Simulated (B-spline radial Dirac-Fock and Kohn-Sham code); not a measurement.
# Relativistic shifts of the levels of U²⁸⁺

System: U²⁸⁺, configuration [Kr] 4d10 4f14 5s2 5p2.

Both columns are ΔSCF binding energies of the configuration average from a radial B-spline solver: non-relativistic Hartree-Fock with a point nucleus, and Dirac-Fock with a finite nucleus and the Coulomb interaction alone, averaged over the two j levels with weights 2j+1.

| shell | Hartree-Fock (eV) | Dirac-Fock (eV) | shift (eV) | shift (%) |
| --- | --- | --- | --- | --- |
| 1s | 101829.8 | 117130.8 | +15300.96 | +15.03 |
| 2s | 18425.5 | 22657.0 | +4231.48 | +22.97 |
| 2p | 17826.9 | 19291.6 | +1464.67 | +8.22 |
| 3s | 5250.8 | 6348.9 | +1098.03 | +20.91 |
| 3p | 4959.0 | 5386.6 | +427.56 | +8.62 |
| 3d | 4421.5 | 4402.4 | -19.00 | -0.43 |
| 4s | 1887.9 | 2196.5 | +308.63 | +16.35 |
| 4p | 1750.9 | 1870.0 | +119.15 | +6.81 |
| 4d | 1499.2 | 1497.0 | -2.15 | -0.14 |
| 4f | 1152.2 | 1123.2 | -29.04 | -2.52 |
| 5s | 890.2 | 986.7 | +96.48 | +10.84 |
| 5p | 835.8 | 873.2 | +37.45 | +4.48 |

Relativity binds 1s, 2s, 2p, 3s, 3p, 4s, 4p, 5s, 5p more strongly, among those listed most of all 2s in relative terms, and 3d, 4d, 4f more weakly, because the contracted s and p shells screen the nucleus better.

Values without a named source are computed, but for edge energies of neutral atoms, which are taken from tables.
